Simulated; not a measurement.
Species: Cm. Configuration: [Rn] 5f7 6d1 7p2 (not the ground configuration). All-electron calculation, Dirac Kohn-Sham, PBE, spin-unpolarised, spherical densities, finite nucleus; open shells fill j = l - 1/2 first; Fermi nuclear charge, rms radius 5.8153 fm. Program: a radial shooting solver on a logarithmic mesh with Libxc functionals.

Unscreened Slater integrals over Kohn-Sham orbitals (eV). Large and small components are both included. Empty in this configuration: 6d5/2.

| integral | value |
|---|---|
| F0(7p1/2,7p1/2) | 5.0585 |
| F0(7p1/2,6d3/2) | 5.9970 |
| G1(7p1/2,6d3/2) | 2.0381 |
| F0(7p1/2,5f7/2) | 6.5320 |
| G4(7p1/2,5f7/2) | 0.23333 |
| F0(7p1/2,5f5/2) | 6.5435 |
| G2(7p1/2,5f5/2) | 0.24876 |
| F0(7p1/2,6d5/2) | 5.9005 |
| G3(7p1/2,6d5/2) | 1.5223 |
| F0(6d3/2,6d3/2) | 8.6357 |
| F2(6d3/2,6d3/2) | 4.3818 |
| F0(6d3/2,5f7/2) | 10.956 |
| F2(6d3/2,5f7/2) | 3.4629 |
| G3(6d3/2,5f7/2) | 1.5501 |
| G5(6d3/2,5f7/2) | 1.1482 |
| F0(6d3/2,5f5/2) | 11.006 |
| F2(6d3/2,5f5/2) | 3.3807 |
| G1(6d3/2,5f5/2) | 1.9906 |
| G3(6d3/2,5f5/2) | 1.4496 |
| F0(6d3/2,6d5/2) | 8.3091 |
| F2(6d3/2,6d5/2) | 4.1873 |
| G2(6d3/2,6d5/2) | 4.1749 |
| G4(6d3/2,6d5/2) | 2.7106 |
| F0(5f7/2,5f7/2) | 19.879 |
| F2(5f7/2,5f7/2) | 9.7295 |
| F4(5f7/2,5f7/2) | 6.3040 |
| F6(5f7/2,5f7/2) | 4.6109 |
| F0(5f7/2,5f5/2) | 20.182 |
| F2(5f7/2,5f5/2) | 9.8921 |
| F4(5f7/2,5f5/2) | 6.4149 |
| G2(5f7/2,5f5/2) | 9.8787 |
| G4(5f7/2,5f5/2) | 6.4079 |
| G6(5f7/2,5f5/2) | 4.6893 |
| F0(5f7/2,6d5/2) | 10.297 |
| F2(5f7/2,6d5/2) | 3.0483 |
| F4(5f7/2,6d5/2) | 1.5710 |
| G1(5f7/2,6d5/2) | 1.7785 |
| G3(5f7/2,6d5/2) | 1.2890 |
| G5(5f7/2,6d5/2) | 0.95830 |
| F0(5f5/2,5f5/2) | 20.498 |
| F2(5f5/2,5f5/2) | 10.070 |
| F4(5f5/2,5f5/2) | 6.5377 |
| F0(5f5/2,6d5/2) | 10.338 |
| F2(5f5/2,6d5/2) | 2.9689 |
| F4(5f5/2,6d5/2) | 1.5073 |
| G1(5f5/2,6d5/2) | 1.6226 |
| G3(5f5/2,6d5/2) | 1.1989 |
| G5(5f5/2,6d5/2) | 0.89723 |
| F0(6d5/2,6d5/2) | 8.0168 |
| F2(6d5/2,6d5/2) | 4.0370 |
| F4(6d5/2,6d5/2) | 2.6148 |

Run time: the run behind this took 0.23 s of wall time on one thread of AMD EPYC 7R43. The host was shared with other jobs.
